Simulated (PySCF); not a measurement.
PySCF was given this input:
```python
from pyscf import gto, scf, cc

mol = gto.M(
    atom='''
C     1.200912   -0.354090   -0.260352
N     0.155141    0.394165    0.264962
C    -1.196764   -0.024490   -0.005583
H     1.056730   -0.730615   -1.256111
H     2.188297   -0.053528    0.034763
H     0.305443    0.674538    1.225927
H    -1.482562   -0.937816    0.533842
H    -1.296212   -0.215077   -1.073546
H    -1.882568    0.774819    0.275993
''',
    basis='6-31g*',
    charge=0,
    spin=1,
    verbose=4,
)

mf = scf.UHF(mol)
mf.kernel()

mycc = cc.CCSD(mf, frozen=3)
mycc.kernel()
et = mycc.ccsd_t()
print('E(CCSD(T)) = %.10f' % (mycc.e_tot + et))
```

Question: What does this run give for the SCF-reference Mulliken (on the basis functions themselves) charges in atom order, SCF-reference <S^2>, MP2 correlation energy, total energy?

Answer: 
* **SCF-reference Mulliken (on the basis functions themselves) charges in atom order**: C1 -0.20, N2 -0.69, C3 -0.28, H4 0.16, H5 0.16, H6 0.36, H7 0.15, H8 0.17, H9 0.17
* **SCF-reference <S^2>**: 0.760
* **MP2 correlation energy**: -0.3998 Eh
* **total energy**: -134.0638 Eh

These values belong to the state on which the SCF converged, which isn't shown to be the lowest.
